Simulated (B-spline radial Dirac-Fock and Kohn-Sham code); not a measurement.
## Successive ionisation energies of polonium: Dirac-Fock against NIST

Method: relaxed Dirac-Fock hole states (ΔSCF) with Breit and QED corrections and a finite nucleus. Computed with a radial B-spline solver. Each value is the difference of the configuration-average energies of two neighbouring ions in their tabulated ground configurations. Correlation and solid-state effects are left out. NIST's values refer to the lowest levels; many for high charge states are themselves semi-empirical or theoretical. Where a p, d or f shell is open in either ion the computed value averages over both j values and all terms, while the table refers to the lowest levels; that difference holds spin-orbit splitting (largest in heavy or highly charged ions), term energies where several electrons share open shells, and correlation, and it can reach 10 % or more.

```
  ion           configuration  computed (eV)  NIST (eV)         kind  NIST − computed (eV)
Po¹¹⁺           [Xe] 4f14 5d5          210.2  209 ± 2.5  theoretical                 -1.18
Po¹²⁺           [Xe] 4f14 5d4          232.0    235 ± 3  theoretical                 +2.99
Po¹³⁺           [Xe] 4f14 5d3          254.3    257 ± 3  theoretical                 +2.65
Po¹⁴⁺           [Xe] 4f14 5d2          277.2    281 ± 3  theoretical                 +3.83
Po¹⁵⁺           [Xe] 4f14 5d1          300.5    304 ± 3  theoretical                 +3.54
Po¹⁶⁺               [Xe] 4f14          414.0   416 ± 21  theoretical                 +1.97
Po¹⁷⁺  [Kr] 4d10 4f14 5s2 5p5          440.6   444 ± 22  theoretical                 +3.43
Po¹⁸⁺  [Kr] 4d10 4f14 5s2 5p4          467.5   473 ± 24  theoretical                 +5.53
Po¹⁹⁺  [Kr] 4d10 4f14 5s2 5p3          494.7   502 ± 25  theoretical                 +7.26
Po²⁰⁺  [Kr] 4d10 4f14 5s2 5p2          522.4   560 ± 30  theoretical                +37.63
Po²¹⁺  [Kr] 4d10 4f14 5s2 5p1          550.4   590 ± 30  theoretical                +39.65
Po²²⁺      [Kr] 4d10 4f14 5s2          650.0   670 ± 30  theoretical                +19.95
Po²³⁺      [Kr] 4d10 4f14 5s1          682.1   700 ± 30  theoretical                +17.87
Po²⁴⁺          [Kr] 4d10 4f14          785.2   740 ± 40  theoretical                -45.22
Po²⁵⁺          [Kr] 4d10 4f13          837.1   800 ± 40  theoretical                -37.11
Po²⁶⁺          [Kr] 4d10 4f12          890.2   870 ± 40  theoretical                -20.15
Po²⁷⁺          [Kr] 4d10 4f11          944.3   930 ± 50  theoretical                -14.34
Po²⁸⁺          [Kr] 4d10 4f10          999.7   990 ± 50  theoretical                 -9.65
Po²⁹⁺           [Kr] 4d10 4f9         1056.1  1060 ± 50  theoretical                 +3.92
```

Task: Where in this range is the largest relative jump, and why?

Result: From Po¹⁵⁺ (300.5 eV) to Po¹⁶⁺ (414.0 eV), a factor of 1.38. The configuration goes from [Xe] 4f14 5d1 to [Xe] 4f14, so the next electron comes out of a deeper subshell.
